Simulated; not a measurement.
The gradient vanishes at this geometry of GeF2.

```xyz
3

Ge    -0.0132    -0.0034     0.7657
F      0.6427     1.1449    -0.3668
F     -0.6296    -1.1415    -0.3988
```
Charge 0, spin multiplicity 1.

Task: A frequency calculation with frozen-core MP2/def2-TZVP, restricted follows. What does it show?

Result: Minimum. Modes (cm⁻¹): 268, 679, 705. No other multiplicity that converged ends lower.
